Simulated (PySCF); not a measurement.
Si(Cl)2(NCO)(OH) (CHCl2NO2Si), SMILES O=C=N[Si](O)(Cl)Cl. Atoms are numbered in the order given.

```xyz
8

O      3.3834    -1.0756    -0.4638
C      2.2495    -0.8100    -0.4680
N      1.0773    -0.5466    -0.5031
Si    -0.5099    -0.0415    -0.1573
O     -1.6026    -0.7726    -1.1298
Cl    -0.5759     1.9883    -0.3776
Cl    -0.9874    -0.5387     1.7515
H     -1.5704    -0.5898    -2.0751
```

Geometry optimised at ωB97X-D3(BJ)/def2-SVP. This is a generated structure with no PubChem entry under its InChIKey; it may be hypothetical. One conformer was computed; it need not be the lowest.

The numbers are results of PBE/def2-TZVP in PySCF, not measurements.

ESP charges are fitted to the potential on shells at 1.4 to 2.0 van der Waals radii. Atomic charges (e):

```tsv
atom	IAO	Mulliken	meta-Löwdin	ESP fit
O1	-0.32	-0.15	-0.30	___
C2	0.52	0.19	0.47	___
N3	-0.58	-0.14	-0.50	___
Si4	1.32	0.55	1.18	0.16
O5	-0.76	-0.43	-0.71	-0.47
Cl6	-0.29	-0.18	-0.27	-0.07
Cl7	-0.27	-0.17	-0.24	0.00
H8	0.38	0.32	0.37	0.43
```

Task: What belongs in the gaps? (The exact figures need the calculation; the answer reports its results.)

Result: 
- O1, ESP fit: -0.30
- C2, ESP fit: 0.48
- N3, ESP fit: -0.23

Task: Give the Mayer and Wiberg (Löwdin basis) orders of the bonds. (Estimate from the structure and the level; the computed values follow.)

Result: 
```csv
bond,Mayer,Wiberg
O1–C2,2.16,2.86
C2–N3,2.02,2.44
N3–Si4,1.11,1.31
Si4–O5,1.33,1.74
Si4–Cl6,1.21,1.85
Si4–Cl7,1.24,1.88
O5–H8,0.87,1.00
```
